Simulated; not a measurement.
Consider the substitution at a C–N bond: `C=NCS` + `[OH][SnH3]` → `SC[O][SnH3]` + `C=N`.

Calculated with an electronic-structure code (gas phase, PBE0-D4/def2-TZVP geometries, no zero-point term in ΔE). CBS: MP2 limit from def2 TZ/QZ plus the TZ coupled-cluster correction, frozen cores. This one scheme is used for every species. DFT in def2-TZVPP. B3LYP here is the variant with VWN-RPA as its local correlation; programs differ in this. def2 core potentials past Kr. For Sn outer-core shells are correlated without core-valence functions, which leaves a few kJ/mol of doubt a bond. Each species was taken in one conformer, which may not be the lowest.

`C=NCS`:

Cartesian coordinates in Å:
```
C 0.737 -0.817 -1.135
N -0.230 -0.111 -0.747
C -0.427 0.026 0.670
S -0.140 1.726 1.225
H 1.426 -1.327 -0.448
H 0.915 -0.935 -2.203
H -1.452 -0.259 0.912
H 0.260 -0.588 1.271
H -1.089 2.283 0.456
```

`[OH][SnH3]`:

Z-matrix (Å, degrees):
```
Sn
O 1 1.970
H 1 1.709 2 108.5
H 1 1.698 2 103.1 3 119.8
H 1 1.709 2 108.5 3 -120.5
H 2 0.959 1 113.2 3 60.0
```

`SC[O][SnH3]`:

Cartesian coordinates in Å:
```
S -1.764 -0.640 0.653
C -0.072 -0.393 1.298
O 0.701 0.488 0.575
Sn 0.737 0.353 -1.410
H -2.187 0.616 0.873
H -0.147 -0.038 2.329
H 0.336 -1.414 1.316
H -0.549 1.248 -2.072
H 2.242 1.082 -1.738
H 0.704 -1.301 -1.824
```

`C=N`:

Cartesian coordinates in Å:
```
C -0.308 -0.139 0.194
N 0.846 -0.248 -0.302
H -0.927 0.764 0.150
H -0.742 -0.998 0.711
H 1.132 0.621 -0.754
```

| species | B3LYP energy (Eh) |
| --- | --- |
| `C=NCS` | -532.21645 |
| `[OH][SnH3]` | -292.03137 |
| `SC[O][SnH3]` | -729.56690 |
| `C=N` | -94.67340 |

Work out ΔE.

ΔE = (-729.56690) + (-94.67340) − (-532.21645) − (-292.03137) = 0.00752 Eh = +19.7 kJ/mol. CCSD(T)/CBS gives +16.8 kJ/mol.

Largest T1 diagnostic among the species: 0.014.

The D4 term adds −5.0 kJ/mol with B3LYP and −2.7 kJ/mol with PBE0; it sums over pairs of atoms, weighted by their polarisabilities, and B3LYP, whose exchange is more repulsive, gets the larger term.

Wall times of runs on species here (5 to 10 atoms): PBE0-D4/def2-TZVPP single point (4 runs), 0.8 to 2.9 s each; PBE0-D4/def2-TZVP relaxation (4 runs), 5.5 to 28 s each; PBE0-D4/def2-TZVP vibrational analysis (3 runs), 11 s to 1.7 min each; CCSD(T)/def2-TZVPP single point (4 runs), 2.5 s to 2.9 min each. They ran on 2 to 4 threads of Arm Neoverse V1 or Arm Neoverse V2 (where recorded). Some hosts were shared with other jobs. The program was a development build.
